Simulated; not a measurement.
A relaxation, step by step

CH6GeO2, closed shell, PBE0-D4/def2-TZVP. Settings:

```yaml
hamiltonian: {xc: pbe0, dispersion: d4}
relax: {f_tol: 0.005, max_steps: 200}
```

Start, a step off a saddle point along its unstable mode:

```
10
angstrom
Ge -0.4271 -0.6153 0.6993
O 0.9097 1.1768 0.8032
O -1.0356 -1.3379 -0.8081
C -0.0280 -0.3591 -1.2018
H 0.7707 0.9301 0.0090
H 0.5312 -1.4797 1.5274
H -1.5362 0.1024 1.5133
H 0.4181 1.9807 1.0403
H 0.8376 -0.8124 -1.6973
H -0.4404 0.4146 -1.8854
```

```
               step  energy less the last (meV)  largest force component (eV/Å)
                  1                      1331.6                          10.564
                  3                       174.9                           0.929
                  5                        45.8                           0.200
                  7                        32.0                           0.138
                  9                        12.7                           0.074
                 11                         4.8                           0.034
                 13                         3.6                           0.022
                 15                         3.1                           0.015
17 (rejected trial)                         2.7                           0.217
                 19                         1.8                           0.044
                 21                         1.2                           0.081
                 23                         0.8                           0.124
                 25                         0.3                           0.002
                 27                         0.1                           0.020
                 29                         0.0                           0.025
                 31                         0.0                           0.003
                 32                         0.0                           0.002
```

Step 5, positions (Å) and forces (eV/Å):

```tsv
atom	x	y	z	Fx	Fy	Fz
Ge1	-0.499	-0.743	0.536	0.200	0.168	-0.057
O2	1.160	1.566	1.211	-0.079	-0.020	-0.118
O3	-1.101	-1.681	-0.913	-0.108	-0.161	0.035
C4	-0.238	-0.631	-1.347	0.066	0.103	0.179
H5	1.249	1.442	0.258	0.001	0.088	0.164
H6	0.475	-1.520	1.416	-0.079	-0.050	-0.043
H7	-1.604	0.048	1.229	-0.041	-0.045	-0.031
H8	0.576	2.325	1.316	0.076	-0.064	-0.040
H9	0.705	-0.963	-1.782	0.012	-0.026	-0.038
H10	-0.723	0.157	-1.923	-0.049	0.006	-0.052
```

Step 7, positions (Å) and forces (eV/Å):

```tsv
atom	x	y	z	Fx	Fy	Fz
Ge1	-0.486	-0.730	0.533	0.107	0.138	-0.047
O2	1.125	1.546	1.223	-0.048	0.004	-0.116
O3	-1.097	-1.692	-0.900	-0.080	-0.079	0.010
C4	-0.244	-0.634	-1.350	0.017	-0.031	0.096
H5	1.328	1.495	0.281	0.001	0.033	0.133
H6	0.467	-1.530	1.413	-0.036	-0.005	-0.022
H7	-1.603	0.053	1.217	-0.004	-0.046	-0.020
H8	0.564	2.321	1.316	0.046	-0.042	0.003
H9	0.692	-0.970	-1.799	0.017	0.010	-0.019
H10	-0.745	0.139	-1.933	-0.019	0.017	-0.019
```

Step 29, positions (Å) and forces (eV/Å):

```
atom       x       y       z      Fx      Fy      Fz
 Ge1  -0.413  -0.623   0.418   0.002   0.002   0.002
  O2   0.922   1.571   1.389   0.011   0.014  -0.012
  O3  -1.096  -1.808  -0.823  -0.002  -0.001  -0.003
  C4  -0.392  -0.753  -1.473   0.001   0.000  -0.002
  H5   1.832   1.581   1.079  -0.025   0.004   0.007
  H6   0.655  -1.307   1.263   0.000   0.000   0.000
  H7  -1.550   0.090   1.141   0.000   0.000   0.000
  H8   0.530   2.385   1.061   0.013  -0.018   0.005
  H9   0.523  -1.055  -1.986  -0.001   0.000   0.002
 H10  -1.012  -0.082  -2.070  -0.001  -0.001   0.001
```

Last step (32):

| atom | x (Å) | y (Å) | z (Å) |
| --- | --- | --- | --- |
| Ge1 | -0.4131 | -0.6231 | 0.4183 |
| O2 | 0.9161 | 1.5749 | 1.3886 |
| O3 | -1.0930 | -1.8095 | -0.8226 |
| C4 | -0.3942 | -0.7520 | -1.4729 |
| H5 | 1.8335 | 1.5745 | 1.1026 |
| H6 | 0.6591 | -1.3035 | 1.2606 |
| H7 | -1.5508 | 0.0850 | 1.1437 |
| H8 | 0.5386 | 2.3865 | 1.0389 |
| H9 | 0.5212 | -1.0497 | -1.9880 |
| H10 | -1.0176 | -0.0829 | -2.0692 |

Hardware: 4 CPU threads of an Arm Neoverse V1, shared host. Wall time about 89 s.
